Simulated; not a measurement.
Species: the vanadium ion V4+. Configuration: [Ar] 4f1 (not the ground configuration).

Calculated with a radial shooting solver on a logarithmic mesh with Libxc functionals: scalar-relativistic Kohn-Sham, BLYP, spin-polarised, spherical densities, finite nucleus; open shells are filled with parallel spins first; Fermi nuclear charge, rms radius 3.6002 fm.

Energy parts (eV):
part                      energy
total                 -25691.645
kinetic                25935.430
electron-nucleus      -59860.377
Hartree                 9412.241
exchange-correlation   -1178.939

Orbitals (lengths in bohr, moments of r in powers of bohr; <r^-3> diverges for s and p1/2):
| orbital | occ. | eigenvalue (eV) | <r> | <r^-3> | <1/r> |
|---|---|---|---|---|---|
| 1s down | 1 | -5437.417 | 0.06645 | - | 22.84 |
| 1s up | 1 | -5437.415 | 0.06645 | - | 22.84 |
| 2s down | 1 | -675.7470 | 0.3082 | - | 4.798 |
| 2s up | 1 | -675.7453 | 0.3082 | - | 4.798 |
| 2p down | 3 | -576.3108 | 0.2740 | 310.6 | 4.701 |
| 2p up | 3 | -576.3085 | 0.2740 | 310.6 | 4.701 |
| 3s up | 1 | -135.2473 | 0.9068 | - | 1.558 |
| 3s down | 1 | -135.1924 | 0.9065 | - | 1.559 |
| 3p up | 3 | -108.1160 | 0.9447 | 42.68 | 1.450 |
| 3p down | 3 | -108.0540 | 0.9443 | 42.74 | 1.451 |
| 4f up | 1 | -19.3495 | 3.312 | 0.07130 | 0.3465 |

The highest occupied level is 4f up at -19.349 eV. The electron density at the nucleus is 9956 e/bohr^3 (large components only). Summed over all electrons, <r^2> = 21.24 bohr^2, which gives a Langevin (diamagnetic) susceptibility term of -16.8 x 10^-6 cm^3/mol. The spin density at the nucleus is -0.06365 e/bohr^3 (1s 0.00112, 2s -0.00074, 3s -0.06403). Spin moment in Bohr magnetons: 1.

Timing: the calculation behind this took 0.14 s of wall time on one thread (processor not recorded).
